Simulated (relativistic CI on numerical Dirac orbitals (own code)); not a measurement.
Energy levels of Sg LII

Method of calculation: Dirac-Coulomb-Breit CI, separate exchange-only KLI orbitals for each configuration, model QED (radiative potential, 1s self-energy scaled to tabulated hydrogen-like ionisation energies), unscaled Slater integrals (own radial code, finite nucleus).

Configurations in the expansion (outside the closed core [Ar] 3d10): 4s2 4p6 4d10 4f9, 4s2 4p6 4d9 4f10, 4s2 4p6 4d8 4f11, 4s2 4p6 4d10 4f8 5s, 4s2 4p5 4d10 4f10, 4s2 4p6 4d10 4f7 5s2, 4s2 4p6 4d10 4f8 5p, 4s2 4p6 4d10 4f8 5d, 4s 4p6 4d10 4f10, 4p6 4d10 4f11, 4s 4p5 4d10 4f11, 4p6 4d10 4f9 5s2. Levels of other configurations are missing.

The lowest level is 4s2 4p6 4d10 4f9 4I°_15/2, with 39 % of that term; Hund's rules for 4s2 4p6 4d10 4f9 give 6H° with J = 15/2, of which the calculation keeps J, while another term leads.

```csv
No.,Configuration,Term,J,E (cm⁻¹),%,Next component (%),Landé g,Lifetime (s)
1,4s2 4p6 4d10 4f9,4I°,15/2,0,39,29 6H°,1.179,
2,4s2 4p6 4d10 4f9,4F°,9/2,37590,35,24 2G°,1.189,
3,4s2 4p6 4d10 4f9,4G°,11/2,53691,40,22 2H°,1.193,4.13e+00
4,4s2 4p6 4d10 4f9,2P°,3/2,69644,28,24 4D°,1.167,
5,4s2 4p6 4d10 4f9,2D°,5/2,120262,29,23 2F°,1.135,4.24e-02
6,4s2 4p6 4d10 4f9,2F°,7/2,142382,31,22 4D°,1.170,1.63e-01
7,4s2 4p6 4d10 4f9,6H°,13/2,211450,53,32 4I°,1.181,3.03e-06
8,4s2 4p6 4d10 4f9,6H°,15/2,222804,41,22 2L°,1.117,3.69e-06
9,4s2 4p6 4d10 4f9,6F°,11/2,238814,39,30 4G°,1.287,7.02e-06
10,4s2 4p6 4d10 4f9,4F°,7/2,243973,34,24 4G°,1.118,3.11e-06
11,4s2 4p6 4d10 4f9,6F°,9/2,248488,26,24 4G°,1.151,3.28e-06
12,4s2 4p6 4d10 4f9,4K°,17/2,257921,47,24 4L°,1.100,1.57e-05
13,4s2 4p6 4d10 4f9,4D°,1/2,265024,53,21 6F°,0.272,3.57e-06
14,4s2 4p6 4d10 4f9,4M°,21/2,265737,53,39 2N°,1.083,
15,4s2 4p6 4d10 4f9,4L°,19/2,267933,49,28 2M°,1.091,9.73e-02
16,4s2 4p6 4d10 4f9,4D°,5/2,271725,43,25 6F°,1.296,5.35e-06
17,4s2 4p6 4d10 4f9,4H°,13/2,291020,33,23 2I°,1.084,1.15e-05
18,4s2 4p6 4d10 4f9,2I°,11/2,295225,25,23 4G°,1.073,4.92e-06
19,4s2 4p6 4d10 4f9,2H°,9/2,297715,26,21 4F°,1.059,4.51e-06
20,4s2 4p6 4d10 4f9,4G°,5/2,303771,26,19 6P°,1.065,4.17e-06
21,4s2 4p6 4d10 4f9,4P°,3/2,309109,31,20 4F°,1.354,4.28e-06
22,4s2 4p6 4d10 4f9,2K°,15/2,312573,42,22 4I°,1.055,2.76e-04
23,4s2 4p6 4d10 4f9,2F°,7/2,319546,29,18 6P°,1.233,1.83e-05
24,4s2 4p6 4d10 4f9,2H°,9/2,320219,37,31 2G°,0.988,5.06e-05
25,4s2 4p6 4d10 4f9,2D°,3/2,327877,37,28 4F°,0.871,3.32e-05
26,4s2 4p6 4d10 4f9,2F°,5/2,329581,34,22 2D°,0.960,3.07e-05
27,4s2 4p6 4d10 4f9,4G°,7/2,335592,28,16 2F°,1.112,6.96e-06
28,4s2 4p6 4d10 4f9,2H°,11/2,340703,35,19 4I°,1.079,2.92e-05
29,4s2 4p6 4d10 4f9,2I°,13/2,348465,42,17 2K°,1.052,1.24e-05
30,4s2 4p6 4d10 4f9,2L°,17/2,377609,44,23 4K°,1.059,2.37e-04
```

Energies count from the lowest computed level; ° marks odd parity; lifetimes are radiative, by E1, M1, E2, M2, E3 decay to levels of this space only; some are left blank where a channel outside the calculation adds to the decay or the decay crosses a small, uncertain gap.

The mean weight of the leading LS term, summed over parents, in these 30 levels is 37 %, and that of the leading jj configuration (from the same eigenvectors) 95 %, so jj coupling describes them better and the LS labels are nominal.

At this charge energies of transitions that change n are usually good to better than 1 %, and those within a shell (Δn = 0) to a few per cent.

LS names give the leading component of a level, which can be under half, so a name can repeat, a term be missing and a line seem to break the LS rules.

The calculation behind this took 15 s of wall time on one thread (processor not recorded).
